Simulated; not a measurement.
The structure below was handed to an optimiser as a first guess. Ge2H10Si2 (intended: SMILES [SiH3][GeH]([SiH3])[GeH3]), H5 moved onto Si3.

```xyz
14

Si    -0.2343     2.4455     0.3665
Ge    -0.3014     0.3609    -0.6300
Si    -1.8028    -0.9759     0.5110
Ge     1.8724    -0.6313    -0.5255
H     -0.3633    -0.9942     0.2136
H      0.7272     3.2972    -0.3489
H      0.1851     2.2985     1.7680
H     -0.7428     0.5008    -2.1091
H     -3.1385    -0.3636     0.4582
H     -1.8420    -2.3070    -0.1122
H     -1.3728    -1.1000     1.9115
H      2.3002    -0.7647     0.9582
H      2.8845     0.2686    -1.2792
H      1.8286    -2.0346    -1.1819
```
Charge 0, spin multiplicity 1.

Calculation: B3LYP (VWN5)/def2-TZVP, restricted as run.

After 73 energy evaluations the energy has fallen by 70.5 kcal/mol and it ends as a complex of Ge2H6Si + H4Si (closest contact Ge2···H5 3.3 Å). Against the start: No longer counted as bonds: Ge2–Si3 (2.31 → 4.69 Å), Ge2–H5 (1.60 → 3.29 Å). Newly counted as bonds: Ge2–H6 (3.12 → 1.77 Å). The end point (C1): very flat minimum (lowest mode 10 cm⁻¹; its symmetry is not resolved).

Final geometry:
```xyz
14

Si     0.1405     3.2879     0.6360
Ge     0.4746     1.2831    -0.5196
Si    -2.7363    -1.9159     0.7028
Ge     2.4190    -0.2425    -0.5984
H     -1.5232    -1.2261     0.2002
H      1.0678     2.9266    -0.7817
H      1.3774     2.9461     1.4529
H     -0.2924     1.1075    -1.8641
H     -3.9377    -1.1791     0.2511
H     -2.7649    -3.2967     0.1695
H     -2.6960    -1.9517     2.1821
H      3.3324     0.0103     0.6129
H      3.2279    -0.0525    -1.8959
H      1.9111    -1.6968    -0.5478
```

Another start of this set ends 52.0 kcal/mol lower at this level (the intended structure, SMILES [SiH3][GeH]([SiH3])[GeH3]; Cs). Distances between the pieces and their soft modes are only loosely converged. Bonds are judged by distance (1.2 times the sum of covalent radii, 1.32 for bridging hydrogen, 1.5 where pieces are held stiffly; atoms across a flat four-ring of two O, N, S or halogen bridges, and doubly bridged s-block atoms, are not joined).
